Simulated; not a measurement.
Calculated with an electronic-structure code (gas phase, PBE0-D4/def2-TZVP geometries, no zero-point term in ΔE). CCSD(T)/CBS is the MP2 limit (def2-TZVPP, def2-QZVPP) plus CCSD(T) − MP2 in def2-TZVPP, frozen cores. This one scheme is used for every species. Each species was taken in one conformer, which may not be the lowest.

`FC[SiH2]CS` + H₂ → `C[SiH2]CF` + H₂S  (hydrogenolysis of a C–S bond)

`FC[SiH2]CS`:

Z-matrix (Å, degrees):
```
C
Si 1 1.891
F 1 1.395 2 109.2
H 1 1.094 2 111.1 3 119.1
H 1 1.095 2 111.9 3 -119.7
C 2 1.876 1 109.3 3 -60.5
H 2 1.489 1 109.4 3 60.9
H 2 1.490 1 108.6 3 -179.9
S 6 1.814 2 111.4 1 -64.6
H 6 1.091 2 113.1 1 169.8
H 6 1.094 2 108.5 1 50.8
H 9 1.343 6 97.2 2 -54.6
```

H₂:

Z-matrix (Å, degrees):
```
H
H 1 0.746
```

`C[SiH2]CF`:

```xyz
11

C    -1.185    1.047   -0.024
Si    0.266    0.126    0.703
C     0.912   -1.169   -0.521
F     1.258   -0.559   -1.727
H    -1.535    1.827    0.655
H    -2.019    0.370   -0.223
H    -0.898    1.519   -0.967
H     1.372    1.064    1.037
H    -0.121   -0.611    1.939
H     0.153   -1.930   -0.735
H     1.798   -1.685   -0.136
```

H₂S:

```xyz
3

S     0.350    0.474   -0.191
H     0.391   -0.851   -0.394
H    -0.740    0.376    0.585
```

```json
{"species": "`FC[SiH2]CS`", "CCSD(T)/CBS(def2) energy (Eh)": "-866.95183"}
{"species": "H₂", "CCSD(T)/CBS(def2) energy (Eh)": "-1.17544"}
{"species": "`C[SiH2]CF`", "CCSD(T)/CBS(def2) energy (Eh)": "-469.18360"}
{"species": "H₂S", "CCSD(T)/CBS(def2) energy (Eh)": "-398.97279"}
```

Task: Work out ΔE.

Result: ΔE = (-469.18360) + (-398.97279) − (-866.95183) − (-1.17544) = -0.02912 Eh = -76.5 kJ/mol.

Largest T1 diagnostic among the species: 0.011.

The D4 term adds +12.3 kJ/mol with B3LYP and +6.7 kJ/mol with PBE0; it sums over pairs of atoms, weighted by their polarisabilities, and B3LYP, whose exchange is more repulsive, gets the larger term. From PBE to PBE0 (25 % exact exchange), in def2-TZVPP and without D4, ΔE moves by −4.4 kJ/mol. In def2-TZVPP, CCSD(T) changes the Hartree–Fock value by +22.4 kJ/mol (the triples alone add +5.8 kJ/mol) and MP2 changes it by +28.5 kJ/mol.

B3LYP here is the variant with VWN-RPA as its local correlation; programs differ in this.

Wall times of runs on species here (2 to 12 atoms): PBE0-D4/def2-TZVPP single point (4 runs), 0.05 to 3.8 s each on 2 to 4 threads; PBE0-D4/def2-TZVP vibrational analysis (3 runs), 0.15 s to 3.1 min each on 2 threads; CCSD(T)/def2-QZVPP single point (2 runs), 0.15 to 8 s each on 2 threads; PBE0-D4/def2-TZVP relaxation (4 runs), 0.15 to 26 s each on 2 to 4 threads; MP2/def2-QZVPP single point (2 runs), 25 to 37 s each on 2 to 4 threads; CCSD(T)/def2-TZVPP single point (4 runs), 0.1 s to 8.8 min each on 2 to 4 threads. They ran on Arm Neoverse V1 or Arm Neoverse V2 (where recorded). Some hosts were shared, so the times are rough. The program was a development build.
